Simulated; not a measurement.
Someone proposes this structure and relaxes it. Sb2H2, start arrangement: two intended bridges, planar ring.

```xyz
4

Sb     0.0000     0.0000    -1.2750
Sb     0.0000     0.0000     1.2750
H      1.3211     0.0000     0.0000
H     -1.3211     0.0000     0.0000
```
Charge 0, spin multiplicity 1.

**Question.** Describe the outcome of relaxing it with PBE/def2-TZVP with def2 ECPs, restricted as run.

**Answer.** After 5 energy evaluations the energy has fallen by 24.5 kcal/mol and the network of the start is kept, and the end is planar, 5 bonds (2 H with 2 neighbours, 2 Sb with 3 neighbours). The end point (D2h): saddle of order 2, 251i, 218i cm⁻¹. The lowest imaginary mode moves mainly H4, H3. The symmetry of the start probably held the run here.
Displaced along the imaginary mode, the structure relaxes by a further 47.8 kcal/mol and now the atoms rearrange to a network that is a trans-bent chain H–Sb–Sb–H. No longer counted as bonds: Sb1–H3 (1.90 → 3.17 Å), Sb2–H4 (1.90 → 3.17 Å). The end point (C2h): minimum.

Final geometry:
Bonds (Å): Sb1–Sb2 2.652, Sb1–H4 1.733, Sb2–H3 1.733; angles (°): Sb2–Sb1–H4 90.2, Sb1–Sb2–H3 90.2.

Spin–orbit coupling is left out, which matters for heavy atoms. Bonds are judged by distance (1.2 times the sum of covalent radii, 1.32 for bridging hydrogen, 1.5 where pieces are held stiffly; atoms across a flat four-ring of two O, N, S or halogen bridges, and doubly bridged s-block atoms, are not joined).
